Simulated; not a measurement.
Results of a calculation; reference values are marked as such.
Te V, configuration [Kr] 4d10 5s2. Level of theory: scalar-relativistic Kohn-Sham, LDA (Slater exchange, Perdew-Wang correlation), spin-polarised, spherical densities, finite nucleus; Fermi nuclear charge, rms radius 4.7423 fm (a radial shooting solver on a logarithmic mesh with Libxc functionals).

Unscreened Slater integrals over Kohn-Sham orbitals (hartree). They are taken over the spin-up orbitals. Empty in this configuration: 5p.

integral,value
"F0(5s,5s)",0.48285
"F0(5s,4d)",0.58368
"G2(5s,4d)",0.078981
"F0(5s,4p)",0.59721
"G1(5s,4p)",0.045399
"F0(5s,4s)",0.60240
"G0(5s,4s)",0.031214
"F0(5s,5p)",0.44967
"G1(5s,5p)",0.30295
"F0(4d,4d)",0.93964
"F2(4d,4d)",0.47475
"F4(4d,4d)",0.31442
"F0(4d,4p)",1.0092
"F2(4d,4p)",0.51111
"G1(4d,4p)",0.65038
"G3(4d,4p)",0.40207
"F0(4d,4s)",1.0379
"G2(4d,4s)",0.49399
"F0(4d,5p)",0.52278
"F2(4d,5p)",0.15766
"G1(4d,5p)",0.052575
"G3(4d,5p)",0.049000
"F0(4p,4p)",1.0968
"F2(4p,4p)",0.57484
"F0(4p,4s)",1.1338
"G1(4p,4s)",0.77056
"F0(4p,5p)",0.53302
"F2(4p,5p)",0.13578
"G0(4p,5p)",0.027921
"G2(4p,5p)",0.035973
"F0(4s,4s)",1.1755
"F0(4s,5p)",0.53709
"G1(4s,5p)",0.037635
"F0(5p,5p)",0.42399
"F2(5p,5p)",0.23183

The calculation behind this took 0.27 s of wall time on one thread (processor not recorded).
